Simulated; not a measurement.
Reactions of CH$_{6}$B$_{2}$ (`BBC`).

Gas-phase electronic energies from the program, PBE0-D4/def2-TZVP geometries. CBS: MP2 limit from def2 TZ/QZ plus the TZ coupled-cluster correction, frozen cores. This one scheme is used for every species. Double bonds are as drawn, so ΔE can hold a change between cis and trans. DFT in def2-TZVPP. Elements past krypton have def2 core potentials. For I outer-core shells are correlated without core-valence functions, which leaves a few kJ/mol of doubt a bond. Each species was taken in one conformer, which may not be the lowest.

```tsv
reaction	CCSD(T)/CBS(def2) (kJ/mol)
`BBC` + `C[SiH2]C(C)S` → `BB[SiH2]C` + `CC(C)S`	?
`BBC` + `C=C=C(N)F` → `CBBN` + `C=C=CF`	?
`BBC` + `CO[SiH](N)F` → `CBO[SiH](N)F` + `BC`	-253
`BBC` + `NC[SiH3]` → `CBNC[SiH3]` + BH₃	-155
`BBC` + `N=C=CC(=N)O` → `BBC(=N)O` + `CC=C=N`	?
`BBC` + `CC(F)OCCF` → `CBCCF` + `BOC(C)F`	-231
`BBC` + HI → `CBI` + BH₃	-87
`BBC` + `Fc1ccsc1` → `CBBF` + thiophene	-218
`BBC` + `[BH2][AlH][OH]` → `B[O][AlH][BH2]` + `BC`	-148
`BBC` + `C/C(Cl)=C\Cl` → `B/C(C)=C/Cl` + `CBCl`	-202
```

Task: Fill in the missing values. (An estimate is asked.)

Result: Computed: `BBC` + `C[SiH2]C(C)S` → `BB[SiH2]C` + `CC(C)S`: +36.8 kJ/mol; `BBC` + `C=C=C(N)F` → `CBBN` + `C=C=CF`: -171.0 kJ/mol; `BBC` + `N=C=CC(=N)O` → `BBC(=N)O` + `CC=C=N`: +36.1 kJ/mol.

Largest T1 diagnostic: 0.015, for `N=C=CC(=N)O`.

Wall times of runs on species here: PBE0-D4/def2-TZVP vibrational analysis (21 runs), 3.5 s to 3.5 min each. They ran on 2 to 4 threads of various AMD EPYC and Arm Neoverse processors (where recorded), plus one NVIDIA H100 GPU for one of the runs. Some shared hosts and GPUs; development build.
